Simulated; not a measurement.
Bh16+, 91 electrons, occupied as [Rn] 5f5. All-electron calculation, Dirac Kohn-Sham, LB94 model potential, spin-unpolarised, spherical densities, finite nucleus; open shells fill j = l - 1/2 first; Fermi nuclear charge, rms radius 5.97 fm (estimated from 0.836 A^(1/3) + 0.57 fm). Program: a radial shooting solver on a logarithmic mesh with Libxc functionals.

Radial electron density D(r) = 4 pi r^2 rho(r):

r (bohr),D(r) (e/bohr)
0.001475,82.09
0.001703,93.84
0.001952,105.7
0.002254,118.8
0.002603,132.2
0.003006,145.4
0.003472,157.9
0.004009,168.9
0.004593,177.2
0.005305,183.3
0.006127,186.0
0.007075,185.0
0.008171,180.7
0.009437,173.9
0.0109,166.3
0.01249,160.5
0.01442,157.9
0.01665,161.0
0.01923,170.4
0.02221,184.7
0.02565,200.3
0.02939,211.6
0.03394,215.2
0.0392,208.4
0.04527,194.4
0.05228,181.2
0.06038,177.7
0.06917,186.8
0.07989,204.3
0.09226,216.1
0.1066,209.5
0.1231,184.4
0.1421,156.4
0.1628,144.5
0.188,151.9
0.2172,164.3
0.2508,160.0
0.2896,132.7
0.3345,97.22
0.3863,72.67
0.4426,63.95
0.5111,60.84
0.5903,54.24
0.6817,43.21
0.7873,32.25
0.9093,23.80
1.042,17.25
1.203,10.83
1.389,5.474
1.605,2.084
1.853,0.5665
2.14,0.1043
2.452,0.01405
2.832,0.001027

D(r) has 4 maxima, at r = 0.00633, 0.0331, 0.0953, 0.228 bohr, and minima at 0.0144, 0.0585, 0.165 bohr, inside which lie 2.19, 10.67, 30.33 electrons.

Run time: the run behind this took 0.14 s of wall time on one thread (processor not recorded).
